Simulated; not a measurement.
Reactions of CH$_{6}$Cl$_{2}$OSi$_{2}$, SMILES `CO[Si]([SiH3])(Cl)Cl`.

Isolated molecules relaxed with PBE0-D4/def2-TZVP; ΔE leaves out vibrations. CCSD(T)/CBS adds triple-zeta CCSD(T) − MP2 to the extrapolated MP2 energy (def2 sets, frozen cores). This one scheme is used for every species. Triplets are unrestricted, without spin–orbit coupling. def2 core potentials past Kr. For In, Mo outer-core shells are correlated without core-valence functions, which leaves a few kJ/mol of doubt a bond. One conformer a species, not always the lowest.

```json
{"reaction": "`CO[Si]([SiH3])(Cl)Cl` + `[OH][Mo]([OH])([F])([F])([F])[F]` → `O[Si]([SiH3])(Cl)Cl` + `C[O][Mo]([OH])([F])([F])([F])[F]`", "MP2/CBS(def2) (kJ/mol)": "-46"}
{"reaction": "`CO[Si]([SiH3])(Cl)Cl` → `Cl[Si]Cl` + `CO[SiH3]`", "MP2/CBS(def2) (kJ/mol)": "188"}
{"reaction": "`CO[Si]([SiH3])(Cl)Cl` + `CO[Si](F)(F)SC` → `CO[Si](F)(F)S[Si](Cl)(Cl)OC` + `C[SiH3]`", "MP2/CBS(def2) (kJ/mol)": "-125"}
{"reaction": "`CO[Si]([SiH3])(Cl)Cl` → `[CH2]` (triplet) + `O[Si]([SiH3])(Cl)Cl`", "MP2/CBS(def2) (kJ/mol)": "394"}
{"reaction": "`CO[Si]([SiH3])(Cl)Cl` + `[F][In]([F])[F]` → `F[Si]([SiH3])(Cl)Cl` + `C[O][In]([F])[F]`", "MP2/CBS(def2) (kJ/mol)": "-3"}
{"reaction": "`CO[Si]([SiH3])(Cl)Cl` + fluoromethane → `FC[SiH3]` + `CO[SiH](Cl)Cl`", "MP2/CBS(def2) (kJ/mol)": "21"}
{"reaction": "`CO[Si]([SiH3])(Cl)Cl` + H₂ → `CO[SiH]([SiH3])Cl` + HCl", "MP2/CBS(def2) (kJ/mol)": "104"}
{"reaction": "`CO[Si]([SiH3])(Cl)Cl` + `C=CCCF` → `CO[Si](F)(Cl)Cl` + `C=CCC[SiH3]`", "MP2/CBS(def2) (kJ/mol)": "-227"}
{"reaction": "`CO[Si]([SiH3])(Cl)Cl` + `[OH][In]([OH])[OH]` → `CO[SiH](Cl)Cl` + `[OH][In]([OH])[O][SiH3]`", "MP2/CBS(def2) (kJ/mol)": "-107"}
{"reaction": "`CO[Si]([SiH3])(Cl)Cl` → `CO[Si]Cl` + `[SiH3]Cl`", "MP2/CBS(def2) (kJ/mol)": "157"}
```

Problem. Give the CCSD(T)/CBS values in the same order. (An estimate is asked.)

Solution. The program gave: -39, 177, -114, 385, -4, 23, 92, -213, -101, 147 kJ/mol.

Largest T1 diagnostic: 0.025, for `[OH][Mo]([OH])([F])([F])([F])[F]`.

Wall times of runs on species here (2 to 17 atoms): PBE0-D4/def2-TZVP relaxation (26 runs), 0.15 s to 1.8 min each on 2 to 4 threads, plus one NVIDIA H100 GPU for 5 of the runs; PBE0-D4/def2-TZVP vibrational analysis (22 runs), 0.15 s to 4.6 min each on 2 to 4 threads, plus one NVIDIA H100 GPU for 2 of the runs. They ran on various AMD EPYC, Arm Neoverse and Intel Xeon processors (where recorded). Some hosts and some GPUs were shared with other jobs. The program was a development build.
